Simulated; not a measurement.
Pu+, 93 electrons, occupied as [Rn] 5f4 7s1 7p2 (not the ground configuration).

All-electron calculation, scalar-relativistic Kohn-Sham, r2SCAN, spin-unpolarised, spherical densities, finite nucleus; meta-GGA in the generalised Kohn-Sham scheme; Fermi nuclear charge, rms radius 5.8948 fm. Program: a radial shooting solver on a logarithmic mesh with Libxc functionals.

Energy parts (hartree):
part                       energy
total                 -29551.8112
kinetic                35024.9013
electron-nucleus      -74986.3405
Hartree                10899.5951
exchange-correlation    -489.9672

Orbitals (lengths in bohr, moments of r in powers of bohr; <r^-3> diverges for s and p1/2):
| orbital | occ. | eigenvalue (hartree) | <r^-3> | <r^2> | <r^4> |
|---|---|---|---|---|---|
| 1s | 2 | -4495.617 | - | 0.0002464 | 1.748e-07 |
| 2s | 2 | -849.5584 | - | 0.003669 | 0.00002367 |
| 2p | 6 | -700.9204 | 52090 | 0.003317 | 0.00002202 |
| 3s | 2 | -217.1429 | - | 0.02347 | 0.0008321 |
| 3p | 6 | -175.9505 | 12770 | 0.02538 | 0.001009 |
| 3d | 10 | -141.1985 | 1387 | 0.02120 | 0.0007832 |
| 4s | 2 | -56.91637 | - | 0.1078 | 0.01660 |
| 4p | 6 | -43.42361 | 3396 | 0.1263 | 0.02324 |
| 4d | 10 | -30.15007 | 338.2 | 0.1377 | 0.02910 |
| 4f | 14 | -16.25622 | 76.13 | 0.1354 | 0.03246 |
| 5s | 2 | -13.36660 | - | 0.4585 | 0.2940 |
| 5p | 6 | -9.15547 | 816.7 | 0.5820 | 0.4826 |
| 5d | 10 | -4.75905 | 67.71 | 0.7991 | 0.9617 |
| 5f | 4 | -0.76154 | 7.699 | 1.860 | 6.819 |
| 6s | 2 | -2.52125 | - | 2.150 | 6.549 |
| 6p | 6 | -1.45960 | 143.7 | 3.153 | 14.55 |
| 7s | 1 | -0.47497 | - | 13.15 | 248.9 |
| 7p | 2 | -0.28647 | 17.54 | 20.68 | 608.9 |

The highest occupied level is 7p at -7.795 eV. The density falls to 0.001 e/bohr^3 at r = 5.53 bohr. Summed over all electrons, <r^2> = 102.3 bohr^2, which gives a Langevin (diamagnetic) susceptibility term of -81 x 10^-6 cm^3/mol. The electron density at the nucleus is 8.023e+06 e/bohr^3 (large components only).

Time and hardware: the run behind this took 0.24 s of wall time on one thread (processor not recorded).
